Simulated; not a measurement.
An input meant for the cluster Be₄O₃ (charge 0, singlet; scaled by 0.92).

```yaml
crystal:
  periodic: [false, false, false]
  atoms:
    - {symbol: Be, position_ang: [-0.723641, 1.460823, -0.077183]}
    - {symbol: Be, position_ang: [0.942506, -0.998997, 0.035917]}
    - {symbol: Be, position_ang: [1.159040, 1.142274, -0.125668]}
    - {symbol: Be, position_ang: [-1.215557, -0.633731, 0.091554]}
    - {symbol: O, position_ang: [-1.736605, 0.597806, 0.022628]}
    - {symbol: O, position_ang: [-0.261126, -1.561424, 0.122266]}
    - {symbol: O, position_ang: [1.835393, -0.006752, -0.069513]}
basis:
  gaussian: {orbitals: cc-pVDZ, fitting: {mean_field: cc-pVTZ-jkfit}}
hamiltonian: {xc: {name: HF}}
correlation: {method: ccsd_t, electrons: all}
accuracy: high
scf: {omitted_lower_state_checks: [starts]}
```

```sh
$ dft run in.yaml --threads 4 --pin off --events-out ev --progress --plain --max-ram 4787MiB
```

**Question.** Predict how the program answers.

**Answer.** The program refused the input.
```
Functional definition: HF
Error: [file] the basis set cc-pVTZ-JKFIT has no functions for Be
```

The run behind this (7 atoms in its input) lasted 0.05 s of wall time on 4 threads of Arm Neoverse V2. The host was shared, so the time is rough. The program was a development build.
